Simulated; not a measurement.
C2H8B2O can be A, `BCB(C)O`, or B, `BC(B)(C)O`.

Program: an electronic-structure code. Geometries: PBE0-D4/def2-TZVP. ΔE: electronic, gas phase. CCSD(T)/CBS adds triple-zeta CCSD(T) − MP2 to the extrapolated MP2 energy (def2 sets, frozen cores). Functionals use def2-TZVPP. Each species was taken in one conformer, which may not be the lowest.

(1) Which isomer does CCSD(T)/CBS put lower? Give the gap. (Best estimate.)

(2) Give E(B) − E(A) in kJ/mol with B2PLYP, PBE-D4, LDA (SPW92), CCSD(T)/def2-TZVPP, PBE0-D4, MP2/def2-TZVPP, HF/def2-TZVPP. (Estimate.)

(3) Does the order hold for the free energy at 298.15 K (harmonic terms from PBE0-D4)? (Best estimate.)

Largest T1 diagnostic: 0.012.

## Answers

(1) Computed: A, by 301.4 kJ/mol.

(2) The program gave: B2PLYP 308.0, PBE-D4 283.1, LDA (SPW92) 268.5, CCSD(T)/def2-TZVPP 302.5, PBE0-D4 290.6, MP2/def2-TZVPP 302.7, HF/def2-TZVPP 335.6. None reverses the order clearly.

(3) The program gave: Yes: G(B) − G(A) = +302.7 kJ/mol, for one conformer each. Modes under 60 cm⁻¹, often nearly free rotors, make the harmonic entropy too high.

From BLYP to BHLYP (50 % exact exchange), in def2-TZVPP and without D4, E(B) − E(A) moves by +11.5 kJ/mol. Leaving LDA and LC-ωPBE aside and taking each functional with its dispersion term where it has one, the values, not all of them listed here, spread over 33.2 kJ/mol, from revPBE-D4 to BHLYP-D4. LDA lies −16.6 kJ/mol from PBE without D4.

Wall-clock times of runs on species here (13 atoms): revPBE-D4/def2-TZVPP single point (2 runs), 2 to 2.1 s each; LC-wPBE/def2-TZVPP single point (2 runs), 2.4 to 2.7 s each; PBE0-D4/def2-TZVP relaxation (2 runs), 42 s to 1.8 min each; CCSD(T)/def2-TZVPP single point (2 runs), 2.5 to 3 min each. They ran on 4 threads of Arm Neoverse V1 (where recorded). Some hosts were shared, so the times are rough. The program was a development build.
